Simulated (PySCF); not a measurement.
# Structure and norm of the vector part βᵢ = ⅓ Σⱼ (βᵢⱼⱼ + βⱼᵢⱼ + βⱼⱼᵢ) of the static first hyperpolarisability

Computed, not measured: quadratic response B3LYP/def2-SVPD first hyperpolarisability, Taylor convention, gas phase (PySCF). Geometry: GFN2-xTB.

Each molecule in one low-energy conformer.

The calculation is non-relativistic, which matters for the atoms heavier than Zn.

(1) How does the norm of the vector part βᵢ = ⅓ Σⱼ (βᵢⱼⱼ + βⱼᵢⱼ + βⱼⱼᵢ) of the static first hyperpolarisability change along this series?
- O=c1cccc(O)cc1 (H replaced by OH)
- O=c1cccc(Br)cc1 (H replaced by Br)
- O=c1cccc([SiH3])cc1 (H replaced by SiH3)

Results:

(1) 
| molecule | static β vector norm (au) | static β HRS (au) | S1 (eV) |
| --- | --- | --- | --- |
| O=c1cccc(O)cc1 | 263 | 113 | 3.34 |
| O=c1cccc(Br)cc1 | 232 | 124 | 3.28 |
| O=c1cccc([SiH3])cc1 | 256 | 102 | 3.28 |

The norm of the vector part βᵢ = ⅓ Σⱼ (βᵢⱼⱼ + βⱼᵢⱼ + βⱼⱼᵢ) of the static first hyperpolarisability is lowest for O=c1cccc(Br)cc1 and highest for O=c1cccc(O)cc1.

Time and hardware: 3 timed runs behind this (inputs of 14 to 17 atoms) took 38 to 84 s of wall time each, on one thread of various Arm Neoverse processors. The hosts were shared with other jobs, which can slow a run.
